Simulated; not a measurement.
C3H4B, SMILES `C#C[B-]C` (charge -1, multiplicity 3).

Z-matrix (Å, degrees):
```
B
C 1 1.4256
C 2 1.2703 1 174.24
H 3 1.0775 2 141.74 1 148.62
C 1 1.5790 2 141.32 3 121.19
H 5 1.0968 1 112.87 2 122.91
H 5 1.0977 6 105.78 1 -123.58
H 5 1.1034 6 106.71 7 -113.35
```
Charge -1, spin multiplicity 3.

Problem. Give the CASSCF energy and the corrected energy for the program with SC-NEVPT2@CASSCF(2e,2o)/aug-cc-pVTZ // B3LYP-D3(BJ)/def2-TZVPD.

Solution. 
- CASSCF energy = -140.5227 Ha (equal to the ROHF energy: a triplet in this active space is a single configuration, with natural occupations 1.00, 1.00)
- corrected energy = -141.1192 Ha
